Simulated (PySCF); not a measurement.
Compound: 1,1,2,2-tetrabromoethane, C2H2Br4.
Cartesian coordinates in Å at the PBE0-D3(BJ)/def2-SVP level; atoms count from 1:
```
atom  x, y, z in Å
Br1    0.7937   -0.4970    2.0622
C2     0.6948   -0.2883    0.1520
Br3    2.0808    0.8852   -0.5181
C4    -0.6626    0.1817   -0.3418
Br5   -1.9865   -1.1978   -0.0381
Br6   -1.2097    1.8746    0.3908
H7     0.9016   -1.2759   -0.2780
H8    -0.6122    0.3175   -1.4290
```

Computed, not measured: TDDFT wB97X-D/def2-SVPD, vertical, gas phase, core orbitals frozen in the response (PySCF). Relativistic effects, spin–orbit coupling among them, are left out although an element past zinc is present.

Transition dipole moments from the ground state, in atomic units and in the frame of the coordinates above (overall signs are arbitrary), for the states with f of 0.002 or more among the lowest 9:

```
state  E (eV)      μx      μy      μz
   S1   5.585   0.082   0.310  -0.153
   S2   5.599   0.043  -0.130  -0.246
   S3   5.677   0.060  -0.117   0.075
   S4   5.753   0.017  -0.064  -0.126
   S7   6.109  -0.167  -0.092   0.023
   S9   6.584   0.021  -0.072  -0.128
```

**Question.** Work out the oscillator strengths.

**Answer.** f = (2/3) ΔE |μ|² with ΔE in hartree (27.2114 eV).

```tsv
state	|μ|² (au)	|μ| (D)	f
S1	0.126	0.90	0.017
S2	0.079	0.72	0.011
S3	0.023	0.39	0.003
S4	0.020	0.36	0.003
S7	0.037	0.49	0.006
S9	0.022	0.38	0.004
```

**Question.** The point group is C2. Which irreducible representation does each state belong to?

**Answer.** The ground state is totally symmetric, so the direction of μ fixes the label. Polarised along the twofold axis, so A: S2, S4 and S9. Polarised across the twofold axis, so B: S1, S3 and S7.

**Question.** Which bond between heavy atoms lies closest to the direction of the S1 transition dipole?

**Answer.** C4–Br5 and C2–Br3, at 32° from it; next C4–Br6 at 57°.

**Question.** What angle do the transition dipoles of S1 and S2 make?

**Answer.** |cos θ| = |μa·μb| / (|μa| |μb|) = 0.01, so θ ≈ 90° (taken between 0 and 90°, since the signs are arbitrary).

**Question.** How is the summed strength of these states shared among x, y and z?

**Answer.** (2/3) Σ ΔE μα² gives 0.006 for x, 0.020 for y and 0.017 for z, 0.043 in all.

**Question.** What peak molar absorption coefficient would the strongest computed level give as a lone Gaussian band 0.5 eV wide at half height?

**Answer.** ε(max) = 2.175×10⁸ f / FWHM, with the width in cm⁻¹. S1: 2.175×10⁸ × 0.0173 / 4033 ≈ 930 L mol⁻¹ cm⁻¹.

All these states lie below the vertical ionisation energy of 10.32 eV (ΔSCF).

Time: 4.6 min of wall time. Hardware: an x86-64 server with one thread, no GPU, on a shared host.

One conformer stands for the species.
